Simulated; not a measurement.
The numbers below are computed, except where a source is named.
Removal energies from the einsteinium ion Es5+, [Rn] 5f(5/2: 6, 7/2: 2), by Delta-SCF beside the eigenvalue of the level emptied. Level of theory: Dirac Kohn-Sham, BLYP, spin-unpolarised, spherical densities, finite nucleus; Fermi nuclear charge, rms radius of each element as measured or else 0.836 A^(1/3) + 0.57 fm (a radial shooting solver on a logarithmic mesh with Libxc functionals). Sub-shells are occupied by j as written (lower j first in brackets).

| removed from | final configuration | Delta-SCF (eV) | -eigenvalue (eV) |
|---|---|---|---|
| 5f7/2 | [Rn] 5f(5/2: 6, 7/2: 1) | 75.167 | 65.961 |
| 5f5/2 | [Rn] 5f(5/2: 5, 7/2: 2) | 77.416 | 68.091 |
| 6p3/2 | [Hg] 5f(5/2: 6, 7/2: 2) 6p(1/2: 2, 3/2: 3) | 84.274 | 77.259 |
| 6p1/2 | [Hg] 5f(5/2: 6, 7/2: 2) 6p(1/2: 1, 3/2: 4) | 101.87 | 94.083 |

Cost: 5 timed runs behind this took 0.19 s of wall time each, on one thread (processor not recorded).
